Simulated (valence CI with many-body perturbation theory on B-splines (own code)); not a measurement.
**Energy levels of Lr⁹⁷⁺**

Level of theory: relativistic CI+MBPT: four valence electrons over a frozen Dirac-Fock core [He], a basis of 11 s, 11 p, 10 d, 8 f, 5 g, 2 h functions for each j, with the one-electron correlation potential Σ1 (screened to all orders), the two-electron term Σ2, the three-electron term Σ3, Breit, model QED; selected single and double excitations, second order for the rest, scaled by the run's own slope (own B-spline code, finite nucleus).

No measured spectrum was set against this ion. As an estimate, large intervals hold to a few tenths of a per cent, small ones and those within an open d or f shell to about a per cent. Among the levels kept, up to 1200 cm⁻¹ of a level comes from second order outside the variational space, and about a tenth of that is noise between levels of different J, which matters for small intervals.

Levels 46 to 90 of 164, with energies above the lowest level, (2s^2 2p1/2^2) J=0. "Leading %" is the weight of the configuration and term that name the level; weights of strongly mixed levels are sums over their largest components and can fall short, so below about 35 % the name and the second component can differ from the true leading terms, or belong to a minority configuration. In the jj column 3d3/2^4 stands for four electrons in 3d with j = 3/2. Lifetimes count E1, E2, E3, M1 and M2 decay at the calculated energies, and are blank where another channel may lead or the interval is too uncertain; long ones can be off by a factor of two.

| No. | Configuration | Term | J | E (Ry) | Leading % | Lifetime | Leading jj |
| --- | --- | --- | --- | --- | --- | --- | --- |
| 46 | 2s2p²3s | ³D | 3 | 2318.2 | 66 | 1.05 fs | 2s 2p1/2 2p3/2 3s (100 %) |
| 47 | 2s2p²3s | ³P | 1 | 2319.0 | 62 | 542 as | 2s 2p1/2 2p3/2 3s (99 %) |
| 48 | 2s2p²3s | ³D | 2 | 2321.8 | 38 | 558 as | 2s 2p1/2 2p3/2 3s (100 %) |
| 49 | 2s2p²3p | ⁵P° | 1 | 2326.8 | 39 | 1.07 fs | 2s 2p1/2 2p3/2 3p1/2 (100 %) |
| 50 | 2s2p²3p | ⁵D° | 2 | 2327.5 | 44 | 608 as | 2s 2p1/2 2p3/2 3p1/2 (100 %) |
| 51 | 2s2p²3s | ³D | 1 | 2328.8 | 50 | 436 as | 2s 2p1/2 2p3/2 3s (100 %) |
| 52 | 2s2p²3s | ³P | 0 | 2329.0 | 100 | 425 as | 2s 2p1/2 2p3/2 3s (100 %) |
| 53 | 2s2p²3p | ³D° | 3 | 2329.5 | 32 | 415 as | 2s 2p1/2 2p3/2 3p1/2 (100 %) |
| 54 | 2s2p²3s | ¹D | 2 | 2330.2 | 41 | 771 as | 2s 2p1/2 2p3/2 3s (99 %) |
| 55 | 2s2p²3s | ³P | 1 | 2330.4 | 76 | 844 as | 2s 2p1/2 2p3/2 3s (100 %) |
| 56 | 2s2p²3p | ³P° | 2 | 2336.0 | 44 | 523 as | 2s 2p1/2 2p3/2 3p1/2 (100 %) |
| 57 | 2s2p²3p | ³D° | 1 | 2339.2 | 58 | 364 as | 2s 2p1/2 2p3/2 3p1/2 (100 %) |
| 58 | 2s2p²3p | ³F° | 2 | 2339.2 | 43 | 589 as | 2s 2p1/2 2p3/2 3p1/2 (100 %) |
| 59 | 2s2p²3p | ³P° | 0 | 2339.2 | 50 | 332 as | 2s 2p1/2 2p3/2 3p1/2 (100 %) |
| 60 | 2s2p²3p | ¹P° | 1 | 2346.5 | 28 | 457 as | 2s 2p1/2 2p3/2 3p1/2 (99 %) |
| 61 | 2s²2p4s | ³P° | 0 | 2354.7 | 100 | 1.26 fs | 2s^2 2p1/2 4s (100 %) |
| 62 | 2s²2p4s | ³P° | 1 | 2354.9 | 66 | 1.16 fs | 2s^2 2p1/2 4s (99 %) |
| 63 | 2s²2p4p | ³D | 1 | 2359.0 | 74 | 1.83 fs | 2s^2 2p1/2 4p1/2 (100 %) |
| 64 | 2s²2p4p | ³P | 0 | 2361.1 | 67 | 1.86 fs | 2s^2 2p1/2 4p1/2 (100 %) |
| 65 | 2p³3s | ³P° | 2 | 2367.2 | 49 | 978 as | 2p1/2^2 2p3/2 3s (99 %) |
| 66 | 2p³3s | ¹P° | 1 | 2368.3 | 33 | 509 as | 2p1/2^2 2p3/2 3s (98 %) |
| 67 | 2p³3p | ³D | 2 | 2377.5 | 26 | 248 as | 2p1/2^2 2p3/2 3p1/2 (99 %) |
| 68 | 2p³3p | ³P | 1 | 2377.6 | 33 | 242 as | 2p1/2^2 2p3/2 3p1/2 (98 %) |
| 69 | 2s2p²4s | ⁵P | 1 | 2391.1 | 38 | 1.18 fs | 2s 2p1/2^2 4s (100 %) |
| 70 | 2s2p²4s | ³P | 0 | 2392.6 | 67 | 1.08 fs | 2s 2p1/2^2 4s (100 %) |
| 71 | 2s2p²4p | ³P° | 0 | 2395.7 | 55 | 1.76 fs | 2s 2p1/2^2 4p1/2 (100 %) |
| 72 | 2s2p²4p | ³P° | 1 | 2395.8 | 33 | 656 as | 2s 2p1/2^2 4p1/2 (100 %) |
| 73 | 2s²2p4p | ³P | 1 | 2423.7 | 50 | 5.25 fs | 2s^2 2p1/2 4p3/2 (100 %) |
| 74 | 2s²2p4p | ³D | 2 | 2423.8 | 50 | 5.15 fs | 2s^2 2p1/2 4p3/2 (100 %) |
| 75 | 2s²2p4d | ³F° | 2 | 2426.5 | 75 | 1.17 fs | 2s^2 2p1/2 4d3/2 (100 %) |
| 76 | 2s²2p4d | ³D° | 1 | 2427.4 | 50 | 247 as | 2s^2 2p1/2 4d3/2 (100 %) |
| 77 | 2s²2p4d | ³P° | 2 | 2441.6 | 48 | 381 as | 2s^2 2p1/2 4d5/2 (100 %) |
| 78 | 2s²2p4d | ³F° | 3 | 2441.6 | 45 | 419 as | 2s^2 2p1/2 4d5/2 (100 %) |
| 79 | 2s²2p4f | ³G | 3 | 2442.9 | 73 | 749 as | 2s^2 2p1/2 4f5/2 (100 %) |
| 80 | 2s²2p4f | ³F | 2 | 2443.0 | 44 | 720 as | 2s^2 2p1/2 4f5/2 (100 %) |
| 81 | 2s²2p4f | ³G | 4 | 2449.6 | 42 | 769 as | 2s^2 2p1/2 4f7/2 (100 %) |
| 82 | 2s²2p4f | ³D | 3 | 2449.6 | 54 | 767 as | 2s^2 2p1/2 4f7/2 (100 %) |
| 83 | 2s²2p3p | ³D | 3 | 2455.9 | 99 | 10.3 fs | 2s^2 2p3/2 3p3/2 (99 %) |
| 84 | 2s²2p3p | ¹P | 1 | 2456.1 | 55 | 10.4 fs | 2s^2 2p3/2 3p3/2 (99 %) |
| 85 | 2s²2p3p | ³P | 2 | 2459.6 | 66 | 10.1 fs | 2s^2 2p3/2 3p3/2 (99 %) |
| 86 | 2s2p²4p | ³P° | 2 | 2460.2 | 38 | 5.16 fs | 2s 2p1/2^2 4p3/2 (100 %) |
| 87 | 2s2p²4p | ³D° | 1 | 2460.5 | 29 | 955 as | 2s 2p1/2^2 4p3/2 (100 %) |
| 88 | 2s²2p3p | ¹S | 0 | 2462.9 | 66 | 8.50 fs | 2s^2 2p3/2 3p3/2 (99 %) |
| 89 | 2s2p²4d | ³D | 1 | 2463.1 | 49 | 1.18 fs | 2s 2p1/2^2 4d3/2 (100 %) |
| 90 | 2s2p²4d | ³D | 2 | 2463.2 | 30 | 1.13 fs | 2s 2p1/2^2 4d3/2 (100 %) |

Cost: the run behind this took 81 s (wall time) on one thread of Intel Xeon Platinum 8488C (Sapphire Rapids). The host was shared, so the time is rough.
